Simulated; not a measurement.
Rn LXXXI, configuration [He] 2s1 2p2 3p1 (not the ground configuration). Method: scalar-relativistic Kohn-Sham, r2SCAN, spin-polarised, spherical densities, finite nucleus; open shells are filled with parallel spins first (spin-orbit coupling, left out, can overturn this in heavy ions); meta-GGA in the generalised Kohn-Sham scheme; Fermi nuclear charge, rms radius 5.6915 fm; computed with a radial shooting solver on a logarithmic mesh with Libxc functionals.

Normalised radial functions P(r) = r R(r), r in bohr:

```
   r/bohr * 1s up (the largest magnitude, 7.19, reaches the edge; | marks zero)
 0.001362 |                       *
 0.001875 |                             *
 0.002582 |                                   *
 0.003556 |                                          *
 0.004858 |                                               *
  0.00669 |                                                    *
 0.009213 |                                                      *
  0.01269 |                                                   *
  0.01747 |                                            *
  0.02387 |                                *
  0.03287 |                   *
  0.04527 |        *
  0.06234 |  *
  0.08585 *
   0.1173 *
   0.1615 *
   0.2224 *
   0.3063 *
   0.4218 *
```

1s up: eigenvalue -108815 eV, 0 radial nodes, <r> = 0.0150 bohr, 90 % of the charge inside 0.0276 bohr.

The calculation behind this needed 0.06 s of wall time on one thread (processor not recorded).
